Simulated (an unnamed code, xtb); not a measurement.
One start relaxed at several levels (xtb for GFN2-xTB, else the unnamed code in def2-TZVP; the unnamed code runs restricted): SiBr4 (intended: SMILES Br[Si](Br)(Br)Br), bond Si2-Br5 stretched by 0.5 A.

```xyz
5

Br     1.0743    -1.9076    -0.4519
Si    -0.0706    -0.0644    -0.0503
Br    -1.7754    -0.5298     1.2800
Br    -0.7953     0.7943    -1.9548
Br     1.5671     1.7074     1.1773
```
Charge 0, spin multiplicity 1.

Bonds are judged by distance (1.2 times the sum of covalent radii, 1.32 for bridging hydrogen, 1.5 where pieces are held stiffly; atoms across a flat four-ring of two O, N, S or halogen bridges, and doubly bridged s-block atoms, are not joined).

| level | first stationary point | lowering from it (kcal/mol) | final structure | point group | Br–Si bonds (Å) | lowest mode (cm⁻¹) | rough cost (core-s, shared machine) |
|---|---|---|---|---|---|---|---|
| GFN2-xTB | minimum | 0.0 | same bonds | Td | 2.209 | 70 | - |
| PBE | minimum | 0.0 | same bonds | Td | 2.216 | 81 | 300 |
| PBE0 | not tested (no Hessian) | 0.0 | same bonds | Td | 2.195 | - | 800 |
